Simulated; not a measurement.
Reactions of C$_{3}$H$_{8}$BClFN (`CC(C)NB(F)Cl`).

Computed with an electronic-structure code on PBE0-D4/def2-TZVP structures; ΔE is electronic, products minus reactants. CCSD(T)/CBS is the MP2 limit (def2-TZVPP, def2-QZVPP) plus CCSD(T) − MP2 in def2-TZVPP, frozen cores. This one scheme is used for every species. Functionals use def2-TZVPP. def2 core potentials past Kr. For Br, Cd, In outer-core shells are correlated without core-valence functions, which leaves a few kJ/mol of doubt a bond. Scalar relativity is left out up to krypton. One conformer a species, not always the lowest.

| reaction | CCSD(T)/CBS(def2) (kJ/mol) |
| --- | --- |
| `CC(C)NB(F)Cl` + `[OH][Cd][OH]` → `CC(C)[O][Cd][OH]` + `NB(F)Cl` | 19 |
| `CC(C)NB(F)Cl` + `[OH][In]([Cl])[Cl]` → `CC(C)[O][In]([Cl])[Cl]` + `NB(F)Cl` | 10 |
| `CC(C)NB(F)Cl` + HBr → `FB(Cl)Br` + `CC(C)N` | 62 |
| `CC(C)NB(F)Cl` + HCl → `FB(Cl)Cl` + `CC(C)N` | 54 |
| `CC(C)NB(F)Cl` + `C[SiH3]` → `C[SiH2]B(F)Cl` + `CC(C)N` | ? |

(1) Fill in the missing values. (Estimate.)

Largest T1 diagnostic: 0.017, for `[OH][Cd][OH]`.

Answers

(1) The program gave: `CC(C)NB(F)Cl` + `C[SiH3]` → `C[SiH2]B(F)Cl` + `CC(C)N`: +146.7 kJ/mol.

Wall-clock times of runs on species here: PBE0-D4/def2-TZVP vibrational analysis (10 runs), 1.5 s to 2.1 min each. They ran on 2 to 4 threads of various AMD EPYC and Arm Neoverse processors (where recorded), plus one NVIDIA H100 GPU for one of the runs. Some shared hosts and GPUs; development build.
